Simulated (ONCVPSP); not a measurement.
# How hard is this Ir (Z = 77) ONCV potential?

```json
{
  "Element": "iridium (Ir)",
  "Generator": "ONCVPSP 4.0.1",
  "Type": "optimised norm-conserving Vanderbilt (ONCV)",
  "Functional": "LDA (Perdew-Zunger)",
  "Relativity": "scalar-relativistic",
  "Frozen core": "[Kr] 4d10 4f14 5s2",
  "Valence charge": "15",
  "Reference configuration": "5p6 5d8 6s1",
  "Partial waves": "6s: rc 2.25 bohr, ncon 4, nbas 7, qcut 2.3 1/bohr, 1 projector; 5p: rc 1.10 bohr, ncon 4, nbas 8, qcut 8.2 1/bohr, 2 projectors, debl 3.3 Ha; 5d: rc 2.40 bohr, ncon 4, nbas 8, qcut 7.8 1/bohr, 1 projector; f scattering state at 0.25 Ha: rc 2.60 bohr, ncon 4, nbas 7, qcut 4.7 1/bohr, 2 projectors, debl 2.9 Ha",
  "Local potential": "polynomial inside 0.90 bohr (lpopt 1, dvloc0 3 Ha)",
  "Core correction": "polynomial model core, fcfact 0.55"
}
```

For each optimised wave give the share of its norm inside rc, the residual kinetic energy above qcut (Ha) and the cutoffs (Ha) for errors of 10, 1, 0.1 and 0.01 mHa per electron.

```json
{"wave": "6s", "norm inside rc": "0.270", "residual KE": "8.7e-03", "10 mHa": "2.5", "1 mHa": "8.4", "0.1 mHa": "19.3", "0.01 mHa": "23.1"}
{"wave": "5p", "norm inside rc": "0.501", "residual KE": "2.2e-03", "10 mHa": "27.8", "1 mHa": "50.2", "0.1 mHa": "150.2", "0.01 mHa": "175.6"}
{"wave": "p projector 2", "norm inside rc": "0.042", "residual KE": "5.9e-04", "10 mHa": "20.8", "1 mHa": "31.4", "0.1 mHa": "96.3", "0.01 mHa": "219.2"}
{"wave": "5d", "norm inside rc": "0.814", "residual KE": "2.2e-09", "10 mHa": "13.1", "1 mHa": "16.9", "0.1 mHa": "20.2", "0.01 mHa": "23.0"}
{"wave": "f projector 1", "norm inside rc": "0.011", "residual KE": "1.4e-06", "10 mHa": "0.9", "1 mHa": "3.0", "0.1 mHa": "6.4", "0.01 mHa": "9.0"}
{"wave": "f projector 2", "norm inside rc": "0.179", "residual KE": "1.4e-02", "10 mHa": "11.6", "1 mHa": "30.4", "0.1 mHa": "38.0", "0.01 mHa": "44.3"}
```

The occupied waves need 50 Ha and 150 Ha for 1 and 0.1 mHa. Note: ghosts flagged at negative energy: s at -306.0 eV, s at -0.56 eV; GHOST(+) flagged for f at 257.6 eV. A true bound ghost makes a file unfit for plane-wave use. 4 of 4 tests not solved or not reliable.

Cost: the ONCVPSP run behind this needed 3 s of wall time on one thread (processor not recorded).
